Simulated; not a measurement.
Reaction (ligand exchange at the Si–C bond): `C#C[SiH2]CC` + H₂Se → `CC[SiH2][SeH]` + acetylene

Isolated molecules relaxed with PBE0-D4/def2-TZVP; ΔE leaves out vibrations. CBS: MP2 limit from def2 TZ/QZ plus the TZ coupled-cluster correction, frozen cores. This one scheme is used for every species. DFT in def2-TZVPP. B3LYP here is the variant with VWN-RPA as its local correlation; programs differ in this. For Se outer-core shells are correlated without core-valence functions, which leaves a few kJ/mol of doubt a bond. Scalar relativity is left out up to krypton. Each species was taken in one conformer, which may not be the lowest.

Question: Is it downhill or uphill in electronic energy at CCSD(T)/CBS, and by how much? (Estimate.)

Answer: the program gave: Downhill: ΔE = -0.28 eV.

Question: What do these levels give: r2SCAN-D4, PBE0-D4, B3LYP-D4, ωB97M-V, r2SCAN, PBE0, B3LYP, MP2/def2-TZVPP, HF/def2-QZVPP, SCS-MP2/def2-QZVPP, HF/CBS(def2), MP2/CBS(def2)? (Best estimate.)

Answer: Computed: r2SCAN-D4 -0.25, PBE0-D4 -0.29, B3LYP-D4 -0.24, ωB97M-V -0.26, r2SCAN -0.25, PBE0 -0.27, B3LYP -0.21, MP2/def2-TZVPP -0.26, HF/def2-QZVPP -0.21, SCS-MP2/def2-QZVPP -0.25, HF/CBS(def2) -0.20, MP2/CBS(def2) -0.31 eV.

Largest T1 diagnostic among the species: 0.013.

Wall times of runs on species here (3 to 13 atoms): B97M-V/def2-TZVPP single point (2 runs), 0.85 to 2.3 s each on 2 threads; CCSD(T)/def2-TZVPP single point (4 runs), 1.1 s to 3.2 min each on 2 to 4 threads. They ran on AMD EPYC 7R13 or Arm Neoverse V2 (where recorded). Some hosts were shared, so the times are rough. The program was a development build.
